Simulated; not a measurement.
A geometry relaxed with PBE0-D3(BJ)/def2-TZVP, charge 0, multiplicity 1:

```xyz
3

Si    -0.3076     0.7661     0.0000
Cl     1.4887    -0.2771     0.0000
H     -1.1811    -0.4890     0.0000
```

Write the SMILES and the bond lengths and angles.

`[SiH]Cl`
Bonds (Å): Si1–Cl2 2.077, Si1–H3 1.529. Bond angles (°): Cl2–Si1–H3 94.7.
